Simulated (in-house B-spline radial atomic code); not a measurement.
Inner levels of roentgenium as electrons are removed. A shift is the extra binding of the orbital against the neutral atom ([Rn] 5f14 6d10 7s1). The density at the nucleus is averaged over the nuclear charge. Computed with an all-electron radial atomic-structure program (B-spline basis): Dirac-Hartree-Fock, jj configuration that fills j = l - 1/2 first, finite nuclei.

For ions that NIST doesn't list, the configuration is carried over from the isoelectronic series.

A number in brackets counts the electrons of a j subshell.

```json
{"ion": "Rg25+", "configuration": "[Xe] 4f14 5d10 5f5/2(6) 6s2", "shift of 4f5/2 (eV)": "628.86", "shift of 2s1/2 (eV)": "641.56", "shift of 3d3/2 (eV)": "641.63", "radius of 4f5/2 (bohr)": "0.25154", "radius of 2s1/2 (bohr)": "0.040982", "radius of 3d3/2 (bohr)": "0.10571", "Σ<r²> (bohr²)": "12.852", "change of density at nucleus (bohr⁻³)": "11584.4"}
{"ion": "Rg26+", "configuration": "[Xe] 4f14 5d10 5f5/2(5) 6s2", "shift of 4f5/2 (eV)": "670.62", "shift of 2s1/2 (eV)": "685.34", "shift of 3d3/2 (eV)": "685.36", "radius of 4f5/2 (bohr)": "0.25169", "radius of 2s1/2 (bohr)": "0.040983", "radius of 3d3/2 (bohr)": "0.1057", "Σ<r²> (bohr²)": "12.275", "change of density at nucleus (bohr⁻³)": "13203.1"}
{"ion": "Rg27+", "configuration": "[Xe] 4f14 5d10 5f5/2(4) 6s2", "shift of 4f5/2 (eV)": "713.15", "shift of 2s1/2 (eV)": "730.03", "shift of 3d3/2 (eV)": "729.97", "radius of 4f5/2 (bohr)": "0.25148", "radius of 2s1/2 (bohr)": "0.040983", "radius of 3d3/2 (bohr)": "0.10569", "Σ<r²> (bohr²)": "11.72", "change of density at nucleus (bohr⁻³)": "14870.8"}
{"ion": "Rg28+", "configuration": "[Xe] 4f14 5d10 5f5/2(3) 6s2", "shift of 4f5/2 (eV)": "756.42", "shift of 2s1/2 (eV)": "775.62", "shift of 3d3/2 (eV)": "775.45", "radius of 4f5/2 (bohr)": "0.25124", "radius of 2s1/2 (bohr)": "0.040984", "radius of 3d3/2 (bohr)": "0.10568", "Σ<r²> (bohr²)": "11.183", "change of density at nucleus (bohr⁻³)": "16587.3"}
{"ion": "Rg29+", "configuration": "[Xe] 4f14 5d10 5f5/2(2) 6s2", "shift of 4f5/2 (eV)": "?", "shift of 2s1/2 (eV)": "?", "shift of 3d3/2 (eV)": "?", "radius of 4f5/2 (bohr)": "?", "radius of 2s1/2 (bohr)": "?", "radius of 3d3/2 (bohr)": "?", "Σ<r²> (bohr²)": "?", "change of density at nucleus (bohr⁻³)": "?"}
{"ion": "Rg30+", "configuration": "[Xe] 4f14 5d10 5f5/2(1) 6s2", "shift of 4f5/2 (eV)": "845.17", "shift of 2s1/2 (eV)": "869.48", "shift of 3d3/2 (eV)": "869.02", "radius of 4f5/2 (bohr)": "0.25074", "radius of 2s1/2 (bohr)": "0.040984", "radius of 3d3/2 (bohr)": "0.10566", "Σ<r²> (bohr²)": "10.166", "change of density at nucleus (bohr⁻³)": "20166.8"}
{"ion": "Rg31+", "configuration": "[Xe] 4f14 5d10 5f5/2(1) 6s1", "shift of 4f5/2 (eV)": "881.61", "shift of 2s1/2 (eV)": "908.09", "shift of 3d3/2 (eV)": "906.82", "radius of 4f5/2 (bohr)": "0.25059", "radius of 2s1/2 (bohr)": "0.040984", "radius of 3d3/2 (bohr)": "0.10565", "Σ<r²> (bohr²)": "9.4157", "change of density at nucleus (bohr⁻³)": "3088.8"}
{"ion": "Rg32+", "configuration": "[Xe] 4f14 5d10 5f5/2(1)", "shift of 4f5/2 (eV)": "918.46", "shift of 2s1/2 (eV)": "947.19", "shift of 3d3/2 (eV)": "945.08", "radius of 4f5/2 (bohr)": "0.25043", "radius of 2s1/2 (bohr)": "0.040984", "radius of 3d3/2 (bohr)": "0.10565", "Σ<r²> (bohr²)": "8.6822", "change of density at nucleus (bohr⁻³)": "-14531"}
{"ion": "Rg33+", "configuration": "[Xe] 4f14 5d10", "shift of 4f5/2 (eV)": "?", "shift of 2s1/2 (eV)": "?", "shift of 3d3/2 (eV)": "?", "radius of 4f5/2 (bohr)": "?", "radius of 2s1/2 (bohr)": "?", "radius of 3d3/2 (bohr)": "?", "Σ<r²> (bohr²)": "?", "change of density at nucleus (bohr⁻³)": "?"}
{"ion": "Rg34+", "configuration": "[Xe] 4f14 5d3/2(4) 5d5/2(5)", "shift of 4f5/2 (eV)": "1014.06", "shift of 2s1/2 (eV)": "1050.96", "shift of 3d3/2 (eV)": "1046.85", "radius of 4f5/2 (bohr)": "0.24981", "radius of 2s1/2 (bohr)": "0.040984", "radius of 3d3/2 (bohr)": "0.10561", "Σ<r²> (bohr²)": "7.825", "change of density at nucleus (bohr⁻³)": "-11786.4"}
{"ion": "Rg35+", "configuration": "[Xe] 4f14 5d3/2(4) 5d5/2(4)", "shift of 4f5/2 (eV)": "1063.72", "shift of 2s1/2 (eV)": "1105.98", "shift of 3d3/2 (eV)": "1100.07", "radius of 4f5/2 (bohr)": "0.24946", "radius of 2s1/2 (bohr)": "0.040983", "radius of 3d3/2 (bohr)": "0.10559", "Σ<r²> (bohr²)": "7.4278", "change of density at nucleus (bohr⁻³)": "-10111.8"}
{"ion": "Rg36+", "configuration": "[Xe] 4f14 5d3/2(4) 5d5/2(3)", "shift of 4f5/2 (eV)": "1113.94", "shift of 2s1/2 (eV)": "1161.75", "shift of 3d3/2 (eV)": "1153.95", "radius of 4f5/2 (bohr)": "0.24911", "radius of 2s1/2 (bohr)": "0.040982", "radius of 3d3/2 (bohr)": "0.10557", "Σ<r²> (bohr²)": "7.0396", "change of density at nucleus (bohr⁻³)": "-8394.8"}
{"ion": "Rg37+", "configuration": "[Xe] 4f14 5d3/2(4) 5d5/2(2)", "shift of 4f5/2 (eV)": "1164.69", "shift of 2s1/2 (eV)": "1218.26", "shift of 3d3/2 (eV)": "1208.51", "radius of 4f5/2 (bohr)": "0.24875", "radius of 2s1/2 (bohr)": "0.040982", "radius of 3d3/2 (bohr)": "0.10555", "Σ<r²> (bohr²)": "6.6601", "change of density at nucleus (bohr⁻³)": "-6635.4"}
{"ion": "Rg38+", "configuration": "[Xe] 4f14 5d3/2(4) 5d5/2(1)", "shift of 4f5/2 (eV)": "1215.98", "shift of 2s1/2 (eV)": "1275.5", "shift of 3d3/2 (eV)": "1263.72", "radius of 4f5/2 (bohr)": "0.24838", "radius of 2s1/2 (bohr)": "0.040981", "radius of 3d3/2 (bohr)": "0.10553", "Σ<r²> (bohr²)": "6.289", "change of density at nucleus (bohr⁻³)": "-4833.6"}
{"ion": "Rg39+", "configuration": "[Xe] 4f14 5d3/2(4)", "shift of 4f5/2 (eV)": "?", "shift of 2s1/2 (eV)": "?", "shift of 3d3/2 (eV)": "?", "radius of 4f5/2 (bohr)": "?", "radius of 2s1/2 (bohr)": "?", "radius of 3d3/2 (bohr)": "?", "Σ<r²> (bohr²)": "?", "change of density at nucleus (bohr⁻³)": "?"}
{"ion": "Rg40+", "configuration": "[Xe] 4f14 5d3/2(3)", "shift of 4f5/2 (eV)": "1320.91", "shift of 2s1/2 (eV)": "1394.15", "shift of 3d3/2 (eV)": "1376.81", "radius of 4f5/2 (bohr)": "0.24757", "radius of 2s1/2 (bohr)": "0.040979", "radius of 3d3/2 (bohr)": "0.10549", "Σ<r²> (bohr²)": "5.5876", "change of density at nucleus (bohr⁻³)": "-897.9"}
{"ion": "Rg41+", "configuration": "[Xe] 4f14 5d3/2(2)", "shift of 4f5/2 (eV)": "1374.55", "shift of 2s1/2 (eV)": "1455.57", "shift of 3d3/2 (eV)": "1434.68", "radius of 4f5/2 (bohr)": "0.24713", "radius of 2s1/2 (bohr)": "0.040978", "radius of 3d3/2 (bohr)": "0.10548", "Σ<r²> (bohr²)": "5.2564", "change of density at nucleus (bohr⁻³)": "1239"}
{"ion": "Rg42+", "configuration": "[Xe] 4f14 5d3/2(1)", "shift of 4f5/2 (eV)": "1428.72", "shift of 2s1/2 (eV)": "1517.75", "shift of 3d3/2 (eV)": "1493.19", "radius of 4f5/2 (bohr)": "0.24668", "radius of 2s1/2 (bohr)": "0.040977", "radius of 3d3/2 (bohr)": "0.10546", "Σ<r²> (bohr²)": "4.9321", "change of density at nucleus (bohr⁻³)": "3420.3"}
{"ion": "Rg43+", "configuration": "[Xe] 4f14", "shift of 4f5/2 (eV)": "1483.4", "shift of 2s1/2 (eV)": "1580.69", "shift of 3d3/2 (eV)": "1552.35", "radius of 4f5/2 (bohr)": "0.24623", "radius of 2s1/2 (bohr)": "0.040976", "radius of 3d3/2 (bohr)": "0.10544", "Σ<r²> (bohr²)": "4.6147", "change of density at nucleus (bohr⁻³)": "5646.9"}
```

**Question.** Fill in the row of Rg29+.

**Answer.** shift of 4f5/2 (eV): 800.43; shift of 2s1/2 (eV): 822.1; shift of 3d3/2 (eV): 821.8; radius of 4f5/2 (bohr): 0.251; radius of 2s1/2 (bohr): 0.040984; radius of 3d3/2 (bohr): 0.10567; Σ<r²> (bohr²): 10.666; change of density at nucleus (bohr⁻³): 18352.5.

**Question.** Fill in the row of Rg33+.

**Answer.** shift of 4f5/2 (eV): 964.93; shift of 2s1/2 (eV): 996.68; shift of 3d3/2 (eV): 994.31; radius of 4f5/2 (bohr): 0.25015; radius of 2s1/2 (bohr): 0.040984; radius of 3d3/2 (bohr): 0.10563; Σ<r²> (bohr²): 8.2315; change of density at nucleus (bohr⁻³): -13418.7.

**Question.** Fill in the row of Rg39+.

**Answer.** shift of 4f5/2 (eV): 1267.8; shift of 2s1/2 (eV): 1333.49; shift of 3d3/2 (eV): 1319.6; radius of 4f5/2 (bohr): 0.248; radius of 2s1/2 (bohr): 0.04098; radius of 3d3/2 (bohr): 0.10551; Σ<r²> (bohr²): 5.9261; change of density at nucleus (bohr⁻³): -2989.8.

Cost: 20 timed runs behind this took 0.72 to 2.4 s of wall time each (median 1.2 s), on one thread (processor not recorded).
